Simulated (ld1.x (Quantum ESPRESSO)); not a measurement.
Logarithmic derivatives: Sn, TM

- Element: tin (Sn)
- Generator: ld1.x (Quantum ESPRESSO) 7.5
- Type: norm-conserving Troullier–Martins (Kleinman–Bylander form)
- Functional: PBE
- Relativity: scalar-relativistic
- Frozen core: [Kr] 4d10
- Valence charge: 4
- Reference configuration: 5s2 5p2
- Partial waves: 5s (bound): rc 1.45 bohr; 5p (bound): rc 2.00 bohr
- Local potential: all-electron potential smoothed inside 1.15 bohr (lloc = -2)
- Core correction: a·sin(br)/r model core inside 1.35 bohr

The phase is arctan(r·u′/u) with u = r·R(r), unwrapped; energies in Ry, scanned from -3 to 5 Ry. A pole is an energy at which the radial function vanishes at the test radius. The pseudo phase is shifted by a multiple of π to meet the all-electron one at the reference energy, and phase errors are pseudo minus all-electron; the curves can meet again beyond the range given. Levels narrower than the energy grid can be missing from the lists of poles.

**Question.** For each channel, where are the poles, and over which energies does the pseudopotential scatter like the atom?

**Answer.**

```json
{"channel": "s", "radius (bohr)": "2.21", "reference energy (Ry)": "-0.78", "poles, all-electron": "2.19", "poles, pseudo": "2.33", "unbroken range about the reference energy with phases within 0.05 rad": "the whole range", "phase error 1 Ry above the reference energy (rad)": "+0.006"}
{"channel": "p", "radius (bohr)": "2.21", "reference energy (Ry)": "-0.27", "poles, all-electron": "3.84", "poles, pseudo": "4.22", "unbroken range about the reference energy with phases within 0.05 rad": "below 0.1", "phase error 1 Ry above the reference energy (rad)": "+0.075"}
```

Note: ghost states, extra bound levels that the all-electron valence spectrum of the same l lacks: s at -58.3 eV, d at -10.0 eV, p at -3.4 eV. A true bound ghost makes a file unfit for plane-wave use.

Phases in the p channel:

| E (Ry) | all-electron | pseudo |
| --- | --- | --- |
| -3.00 | 1.269 | 1.256 |
| -2.76 | 1.252 | 1.238 |
| -2.52 | 1.232 | 1.218 |
| -2.28 | 1.210 | 1.195 |
| -2.04 | 1.182 | 1.167 |
| -1.80 | 1.149 | 1.133 |
| -1.56 | 1.108 | 1.091 |
| -1.32 | 1.056 | 1.038 |
| -1.08 | 0.988 | 0.970 |
| -0.84 | 0.896 | 0.878 |
| -0.60 | 0.767 | 0.753 |
| -0.36 | 0.581 | 0.576 |
| -0.12 | 0.312 | 0.328 |
| 0.12 | -0.042 | 0.006 |
| 0.36 | -0.417 | -0.344 |
| 0.60 | -0.727 | -0.649 |
| 0.84 | -0.947 | -0.876 |
| 1.08 | -1.099 | -1.038 |
| 1.32 | -1.206 | -1.153 |
| 1.56 | -1.284 | -1.238 |
| 1.80 | -1.343 | -1.303 |
| 2.04 | -1.390 | -1.353 |
| 2.28 | -1.428 | -1.394 |
| 2.52 | -1.459 | -1.428 |
| 2.76 | -1.485 | -1.456 |
| 3.00 | -1.508 | -1.481 |
| 3.24 | -1.528 | -1.502 |
| 3.48 | -1.547 | -1.522 |
| 3.72 | -1.563 | -1.539 |
| 3.96 | -1.578 | -1.555 |
| 4.20 | -1.593 | -1.570 |
| 4.44 | -1.607 | -1.584 |
| 4.68 | -1.620 | -1.597 |
| 4.92 | -1.633 | -1.610 |

Timing: the run behind this needed 2 s of wall time on one thread (processor not recorded).
